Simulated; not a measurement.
Question: The radium ion Ra33+, configuration [Kr] 4d10 4f9. Method: non-relativistic Kohn-Sham, PBE, spin-polarised, spherical densities, point nucleus; open shells are filled with parallel spins first (spin-orbit coupling, left out, can overturn this in heavy ions); relativity is left out, which matters for an element this heavy; computed with a radial shooting solver on a logarithmic mesh with Libxc functionals. Some entries of the table are withheld. Estimate them.

orbital,occ.,eigenvalue (hartree),<1/r> (bohr^-1),<r> (bohr)
1s down,1,-3405.618,87.45,0.01719
1s up,1,-3405.617,87.45,0.01719
2s up,1,-617.8799,20.69,0.07206
2s down,1,-617.8617,20.69,0.07206
2p up,3,-598.1857,20.74,0.06080
2p down,3,-598.1753,20.74,0.06080
3s up,1,-182.5588,8.136,0.1796
3s down,1,-182.2476,8.144,0.1795
3p up,3,-173.0748,8.096,0.1705
3p down,3,-172.7944,8.105,0.1703
3d up,5,-155.3962,8.037,0.1480
3d down,5,-155.1983,8.045,0.1478
4s up,1,-71.48400,3.787,0.3745
4s down,1,-71.18235,3.779,0.3750
4p up,3,-67.16002,3.721,0.3728
4p down,3,-66.85594,3.712,0.3734
4d up,5,(1),3.592,(2)
4d down,5,(3),3.582,(4)
4f up,7,-48.47722,3.391,0.3439
4f down,2,-48.10565,3.383,0.3450
5s up,0,-37.47970,2.048,0.6811
5s down,0,-37.35602,2.042,0.6825
5p up,0,-35.52992,2.000,0.6913
5p down,0,-35.40809,1.994,0.6928

Answer: 
(1) 4d up eigenvalue (hartree): -59.19072
(2) 4d up <r> (bohr): 0.3658
(3) 4d down eigenvalue (hartree): -58.87315
(4) 4d down <r> (bohr): 0.3666

Run time: the calculation behind this took 0.17 s on one thread (processor not recorded).
